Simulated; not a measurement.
One group Y is varied and pulled off as a radical: Y-Sn(N(CH3)2)3. Gas-phase values, no solvent. Each species was relaxed from one start; no search for lower structures was made at this level. In the def2 sets, heavy atoms carry core potentials. Strings in code marks are SMILES.

Level of theory: CAM-B3LYP-D3(BJ)/def2-SVP // PBE0-D3(BJ)/def2-SVP. All candidates: neutral, multiplicity 1.

```
Item              Value
-------------  --------
LUMO            1.27 eV
HOMO           -6.97 eV
HOMO–LUMO gap   8.23 eV
```

Task: Which member has these values?
A) `C[N](C)[Sn]([CH2]C(F)(F)F)([N](C)C)[N](C)C`
B) `C=CC[CH2][Sn]([N](C)C)([N](C)C)[N](C)C`
C) `C[CH](C)[Sn]([N](C)C)([N](C)C)[N](C)C`
D) `C[N](C)[Sn]([CH2]c1ccccc1)([N](C)C)[N](C)C`

Result: B, `C=CC[CH2][Sn]([N](C)C)([N](C)C)[N](C)C`. The others give `C[N](C)[Sn]([CH2]C(F)(F)F)([N](C)C)[N](C)C`: 1.33 eV, -7.07 eV, 8.40 eV; `C[N](C)[Sn]([CH2]c1ccccc1)([N](C)C)[N](C)C`: 0.75 eV, -6.87 eV, 7.62 eV; `C[CH](C)[Sn]([N](C)C)([N](C)C)[N](C)C`: 1.55 eV, -6.80 eV, 8.34 eV
